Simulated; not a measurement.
Appearance energy of a fragment ion: CH8Si2Te → [SiH3]+ + SiH2(CH3)Te + e⁻

Species: CH8Si2Te `C[SiH2][Te][SiH3]`, singlet; [SiH3]+ `[SiH3+]`, singlet; SiH2(CH3)Te, doublet. 

Shapes, held fixed at every level: PBE0-D4/def2-TZVP. Flexible molecules stand in one conformer, not always the lowest. Programs: an electronic-structure code. Electronic energies: no zero-point or thermal term.

```csv
level,kind,ΔE (eV),less CCSD(T)/def2-TZVPP,core time (sum over the molecules)
PBE-D4/def2-TZVPP,GGA,+11.28,+0.25,42 s
r2SCAN-D4/def2-TZVPP,meta-GGA,+11.25,+0.22,1.8 min
B3LYP-D4/def2-TZVPP,global hybrid,+11.13,+0.10,91 s
r2SCAN0-D4/def2-TZVPP,global hybrid,+11.22,+0.19,81 s
wB97M-V/def2-TZVPP,range-separated hybrid,+11.00,-0.03,3.3 min
wB97X-V/def2-TZVPP,range-separated hybrid,+11.11,+0.08,2.1 min
MP2/def2-TZVPP,perturbation theory,+11.12,+0.09,–
CCSD(T)/def2-TZVPP,coupled cluster or CI,+11.03,0.00,28 min
```

The highest level, CCSD(T)/def2-TZVPP, gives ΔE = +11.03 eV; the levels span +11.00 to +11.28. The column of differences is taken from that level and isn't an error. No measured value is set beside it here. Open shells run unrestricted unless RO is named. For atoms past krypton def2 sets carry core potentials with scalar relativity. Correlated rows may include outer-core shells of Te, which these sets cover unevenly. The onset seen in experiment also holds zero-point changes and kinetic shifts. Core time is wall time times threads, on shared x86 and Arm servers, and rough.

Cost: 24 timed runs behind this (inputs of 4 to 12 atoms) needed 0.3 s to 4.1 min of wall time each (median 5.5 s), on 2 to 4 threads of Intel Xeon 6975P-C (where recorded). Among them: PBE-D4/def2-TZVPP single point (3 runs), 0.3 to 4.5 s each; CCSD(T)/def2-TZVPP single point (3 runs), 0.45 s to 4.1 min each. This isn't a like-for-like benchmark. Some hosts were shared, so the times are rough. The program was a development build.
